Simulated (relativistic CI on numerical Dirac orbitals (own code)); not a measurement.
# Radial parameters of Fl⁸³⁺

These numbers are calculated, not measured: Dirac-Coulomb-Breit CI, orbitals from a KLI potential per configuration, QED by a radiative potential, unscaled Slater integrals (own radial code, finite nucleus).

Slater integrals F^k, G^k are unscaled and averaged over j, outside the closed core [Ar] 3d10; ζ comes from projecting the Hamiltonian with its Breit term on Σ l·s of the shell.

- 4s2 4p: ζ(4p) = 5.787e+06 cm⁻¹; <r>(4p) = 0.2183, <r^2>(4p) = 0.05462 (bohr units).
- 4s2 4d: ζ(4d) = 605700 cm⁻¹; <r>(4d) = 0.2199, <r^2>(4d) = 0.05557 (bohr units).
- 4s 4p2: F^2(4p,4p) = 447670, G^1(4s,4p) = 574010, ζ(4p) = 5.7835e+06 cm⁻¹; <r>(4s) = 0.2032, <r^2>(4s) = 0.04684, <r>(4p) = 0.2183, <r^2>(4p) = 0.05461 (bohr units).

Averages of the first 10 configurations, taken without configuration mixing, which lowers the lowest level and can move excited configurations by several eV; other configurations of the list can lie among them:

```tsv
Configuration	Parity	States	Average energy above the lowest level (eV)
4s2 4p	odd	6	718.9
4s2 4d	even	10	1502.9
4s 4p2	even	30	1645.9
4s2 4f	odd	14	1926.9
4p3	odd	20	2593.2
4s 4p 4d	odd	120	2421.4
4s 4p 4f	even	168	2845.4
4p 4d2	odd	270	4133.2
4s 4d2	even	90	3202.9
4p 4f2	odd	546	4978.0
```

The run behind this took 0.49 s of wall time on one thread (processor not recorded).
